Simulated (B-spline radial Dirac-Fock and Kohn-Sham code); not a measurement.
## Cross section and asymmetry of the 6s subshell of Db

System: the Db atom, [Rn] 5f14 6d3 7s2 (predicted ground configuration). The computed 6s threshold is 93.43 eV; without correlation, outer thresholds are uncertain by 1 to 2 eV. With an open shell the threshold is an average over the terms of the final ion.

Input of the calculation (task.json; shells as n, l, electrons):

```json
{"items": [{
  "Z": 105,
  "q": 0,
  "cfg": [[1, 0, 2], [2, 0, 2], [2, 1, 6], [3, 0, 2], [3, 1, 6], [3, 2, 10], [4, 0, 2], [4, 1, 6], [4, 2, 10], [4, 3, 14], [5, 0, 2], [5, 1, 6], [5, 2, 10], [5, 3, 14], [6, 0, 2], [6, 1, 6], [6, 2, 3], [7, 0, 2]],
  "A": 268,
  "rrms": 5.9599,
  "do": ["binding", "quiet", "photo", "scan"],
  "hv": [21.22, 40.81, 60, 80, 100, 150, 200, 300, 400, 600, 800, 1000, 1253.6, 1486.9, 2000, 2984.4, 4000, 5414.7, 6000, 8047.8, 9251.7, 12000, 15000, 17479.3, 22162.9, 30000, 40000, 59318.2, 80000, 100000, 150000, 200000]
}]}
```

Launch: `python xray_run.py task.json out`

Level of theory: Dirac-Hartree-Slater photoionisation with all multipoles and Dirac-Fock thresholds; a B-spline atomic structure program. Interchannel coupling and autoionising resonances are not included, so magnitudes near threshold are approximate.

| kinetic energy (eV) | σ (Mb) | β |
| --- | --- | --- |
| 1.5 | 0.442 | 0.11 |
| 1.9 | 0.435 | 0.11 |
| 2.3 | 0.427 | 0.10 |
| 2.9 | 0.417 | 0.09 |
| 3.7 | 0.405 | 0.07 |
| 4.6 | 0.390 | 0.06 |
| 5.7 | 0.373 | 0.03 |
| 7.2 | 0.353 | 0.01 |
| 9.0 | 0.330 | -0.03 |
| 11.2 | 0.304 | -0.08 |
| 14.0 | 0.277 | -0.13 |
| 17.5 | 0.247 | -0.20 |
| 21.9 | 0.218 | -0.27 |
| 27.4 | 0.192 | -0.35 |
| 34.2 | 0.164 | -0.45 |
| 42.8 | 0.137 | -0.54 |
| 53.5 | 0.113 | -0.63 |
| 66.9 | 0.0908 | -0.70 |
| 83.7 | 0.0723 | -0.75 |
| 104.7 | 0.0575 | -0.75 |
| 130.9 | 0.0455 | -0.70 |
| 163.6 | 0.0359 | -0.59 |
| 204.6 | 0.0284 | -0.43 |
| 255.8 | 0.0224 | -0.23 |
| 319.9 | 0.0176 | -0.03 |
| 400.0 | 0.0137 | 0.16 |

The cross section shows no minimum in this range. It is largest at the lowest energy, 0.442 Mb. β ranges from -0.75 (at 104.7 eV) to 0.16.
